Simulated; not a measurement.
The numbers below are computed, except where a source is named.
Md10+, 91 electrons, occupied as [Rn] 5f5. Level of theory: scalar-relativistic Kohn-Sham, PBE, spin-polarised, spherical densities, finite nucleus; open shells are filled with parallel spins first (spin-orbit coupling, left out, can overturn this in heavy ions); Fermi nuclear charge, rms radius 5.89 fm (estimated from 0.836 A^(1/3) + 0.57 fm) (a radial shooting solver on a logarithmic mesh with Libxc functionals).

Normalised radial functions P(r) = r R(r), r in bohr:

| r | 5d up | 6s up | 5f up |
|---|---|---|---|
| 0.00117 | 0.0001 | 0.1168 | 0.0000 |
| 0.001802 | 0.0002 | 0.1434 | 0.0000 |
| 0.002753 | 0.0007 | 0.1660 | 0.0000 |
| 0.00424 | 0.0020 | 0.1748 | 0.0000 |
| 0.006479 | 0.0060 | 0.1522 | 0.0001 |
| 0.009981 | 0.0178 | 0.0752 | 0.0003 |
| 0.01525 | 0.0492 | -0.0613 | 0.0013 |
| 0.02349 | 0.1272 | -0.2147 | 0.0059 |
| 0.0359 | 0.2815 | -0.2376 | 0.0230 |
| 0.05529 | 0.4990 | 0.0175 | 0.0808 |
| 0.08449 | 0.5652 | 0.3406 | 0.2286 |
| 0.1301 | 0.1020 | 0.1073 | 0.4926 |
| 0.1989 | -0.6863 | -0.4700 | 0.6683 |
| 0.3063 | -0.5241 | 0.0156 | 0.3115 |
| 0.4681 | 0.8366 | 0.6921 | -0.5979 |
| 0.721 | 1.3719 | -0.4189 | -1.1993 |
| 1.102 | 0.6125 | -1.1788 | -0.8779 |
| 1.697 | 0.0814 | -0.4785 | -0.2742 |
| 2.593 | 0.0023 | -0.0439 | -0.0291 |
| 3.994 | 0.0000 | -0.0005 | -0.0005 |

5d up: eigenvalue -325.99 eV, 2 radial nodes at r = 0.137, 0.367 bohr, <r> = 0.707 bohr, 90 % of the charge inside 1.02 bohr. 6s up: eigenvalue -223.23 eV, 5 radial nodes at r = 0.0129, 0.0542, 0.140, 0.304, 0.641 bohr, <r> = 1.10 bohr, 90 % of the charge inside 1.54 bohr. 5f up: eigenvalue -179.28 eV, 1 radial node at r = 0.360 bohr, <r> = 0.862 bohr, 90 % of the charge inside 1.29 bohr.

Run time: the calculation behind this needed 0.34 s on one thread (processor not recorded).
